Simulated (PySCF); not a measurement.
Predicted microwave data (PBE0/def2-SVPD in PySCF (dipole) on a GFN2-xTB geometry, gas phase) for one isomer of C6H9NO2:

| Item | Value |
| --- | --- |
| Rotational constants | A = 5001, B = 646.4, C = 574.5 MHz |
| Dipole components | \|μa\| = 1.79 D, \|μb\| = 4.43 D, \|μc\| = 0.00 D |
| Inertial defect | -3.21 u·Å² |
| κ | -0.97 |

Question: Which candidate fits, each taken in the one conformer that was computed?
A. `[H]/[N:1]=[CH:2]\[C@H:3]1[CH2:4][O:5][CH2:6][CH2:7][C:8]1=[O:9]` with N1–C2–C3–C4 101°, C2–C3–C4–O5 180°, C3–C4–O5–C6 -62°, C4–O5–C6–C7 61°, O5–C6–C7–C8 -57°
B. `[CH2:1]=[CH:2][NH:3][C:4](=[O:5])/[CH:6]=[CH:7]/[O:8][CH3:9]` with C1–C2–N3–C4 180°, C2–N3–C4–O5 0°, N3–C4–C6–C7 180°, C6–C7–O8–C9 0°
C. `[CH3:1][O:2][C:3](=[O:4])[C@@H:5]1[CH:6]=[N:7][CH2:8][CH2:9]1` with C1–O2–C3–O4 0°, O2–C3–C5–C6 80°
D. `[CH3:1][CH2:2][CH2:3][O:4][C:5](=[O:6])[CH2:7][C:8]#[N:9]` with C1–C2–C3–O4 -177°, C2–C3–O4–C5 -82°, C3–O4–C5–O6 0°, O4–C5–C7–C8 77°

Answer: B. It is C=CNC(=O)/C=C/OC, a near-prolate asymmetric top, point group Cs. The candidates at the same level (rigid rotor, commonest isotopes):

```csv
SMILES,A (MHz),B (MHz),C (MHz),μa (D),μb (D),μc (D),Δ (u·Å²),point group,rotor
C=CNC(=O)/C=C/OC,5001,646.4,574.5,1.79,4.43,0.00,-3.21,Cs,near-prolate asymmetric top
[H]/N=C\[C@H]1COCCC1=O,2680,1354,987.0,3.08,1.46,1.19,-49.72,C1,asymmetric top
CCCOC(=O)CC#N,4577,721.9,679.6,3.36,0.54,2.64,-66.78,C1,near-prolate asymmetric top
COC(=O)[C@@H]1C=NCC1,3090,1207,1089,0.31,1.63,1.36,-118.30,C1,asymmetric top
```

`CCCOC(=O)CC#N` has C 18 % too high; `[H]/N=C\[C@H]1COCCC1=O` has B 109 % too high; `COC(=O)[C@@H]1C=NCC1` has C 90 % too high. In the right answer the mirror of this Cs structure is the ab plane, so μc vanishes by symmetry. No structure here is proved a minimum.

Cost: 4 timed runs behind this (TDDFT PBE0/def2-SVPD; inputs of 18 atoms) needed 44 to 95 s of wall time each, on one thread of various Arm Neoverse and Intel Xeon processors. The hosts were shared with other jobs.
